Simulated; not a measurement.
Results at the PBE0-D4/def2-TZVP geometry: size of the dipole moment (B3LYP/def2-TZVPP) 1.08 D; HOMO–LUMO gap (PBE/def2-TZVPP) 3.77 eV; LUMO energy (ωB97M-V/def2-TZVPP) 0.86 eV.

Each molecule was computed in one conformer, which needn't be the lowest.

Which molecule gave them?
A. `C=N[SiH]([SiH3])Cl`
B. `ClC1=C(Cl)C1`
C. `Cl[SiH]1C[SiH2]N1`
D. `BN([SiH3])[CH2][AlH2]`

A. The others give `BN([SiH3])[CH2][AlH2]`: 1.97, 4.73, 0.97; `Cl[SiH]1C[SiH2]N1`: 1.54, 5.46, 1.40; `ClC1=C(Cl)C1`: 0.60, 4.75, 2.00.

B3LYP here is the variant with VWN-RPA as its local correlation; programs differ in this.

Wall times of runs on species here: PBE0-D4/def2-TZVP vibrational analysis (2 runs), 1.7 to 2.5 min each. They ran on 2 to 4 threads of Arm Neoverse V1 (where recorded). Some shared hosts; development build.
